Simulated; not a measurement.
Results of a calculation; reference values are marked as such.
Species: Pm2+. Configuration: [Xe] 4f5 (the NIST ground configuration). Level of theory: scalar-relativistic Kohn-Sham, BLYP, spin-unpolarised, spherical densities, finite nucleus; Fermi nuclear charge, rms radius 4.962 fm (a radial shooting solver on a logarithmic mesh with Libxc functionals).

Unscreened Slater integrals over Kohn-Sham orbitals (hartree). Empty in this configuration: 6s.

| integral | value |
|---|---|
| F0(4f,4f) | 0.91276 |
| F2(4f,4f) | 0.41617 |
| F4(4f,4f) | 0.25780 |
| F6(4f,4f) | 0.18456 |
| F0(4f,5p) | 0.62598 |
| F2(4f,5p) | 0.22975 |
| G2(4f,5p) | 0.13692 |
| G4(4f,5p) | 0.10195 |
| F0(4f,5s) | 0.70243 |
| G3(4f,5s) | 0.15161 |
| F0(4f,4d) | 1.0712 |
| F2(4f,4d) | 0.49606 |
| F4(4f,4d) | 0.31307 |
| G1(4f,4d) | 0.58267 |
| G3(4f,4d) | 0.36205 |
| G5(4f,4d) | 0.25493 |
| F0(4f,6s) | 0.31996 |
| G3(4f,6s) | 0.016740 |
| F0(5p,5p) | 0.53548 |
| F2(5p,5p) | 0.28798 |
| F0(5p,5s) | 0.57440 |
| G1(5p,5s) | 0.38287 |
| F0(5p,4d) | 0.67241 |
| F2(5p,4d) | 0.18578 |
| G1(5p,4d) | 0.051763 |
| G3(5p,4d) | 0.050217 |
| F0(5p,6s) | 0.30478 |
| G1(5p,6s) | 0.027318 |
| F0(5s,5s) | 0.62570 |
| F0(5s,4d) | 0.76750 |
| G2(5s,4d) | 0.081888 |
| F0(5s,6s) | 0.31057 |
| G0(5s,6s) | 0.015003 |
| F0(4d,4d) | 1.3084 |
| F2(4d,4d) | 0.66505 |
| F4(4d,4d) | 0.44454 |
| F0(4d,6s) | 0.32826 |
| G2(4d,6s) | 0.0095455 |
| F0(6s,6s) | 0.24905 |

Derived for the open shells (J is the average intra-shell exchange parameter used in DFT+U). 4f: F4/F2 = 0.619, F6/F2 = 0.443, J = (286 F2 + 195 F4 + 250 F6)/6435 = 0.03348 hartree.

Time and hardware: the calculation behind this took 0.11 s of wall time on one thread (processor not recorded).
